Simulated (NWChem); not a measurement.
```json
[
 {"": "A", "SMILES": "C(=O)O[SiH2]O", "formula": "CH4O3Si", "geometry optimised at": "PBE0/def2-SVP"},
 {"": "B", "SMILES": "C(=O)[SiH](O)O", "formula": "CH4O3Si", "geometry optimised at": "PBE0/def2-SVP"},
 {"": "C", "SMILES": "C[SiH](C)C", "formula": "C3H10Si", "geometry optimised at": "PBE0/def2-SVP"},
 {"": "D", "SMILES": "O=C(O)[SiH2]O", "formula": "CH4O3Si", "geometry optimised at": "PBE0/def2-SVP"}
]
```

Task: Rank by solvation free energy in water, lowest first, as NWChem gives it at PBE0/def2-SVP with SMD on gas-phase geometries. Flexible species stand in one conformer each, which need not be the lowest.

Result: B (-7.3 kcal/mol), D (-6.0 kcal/mol), A (-3.2 kcal/mol), C (3.2 kcal/mol)
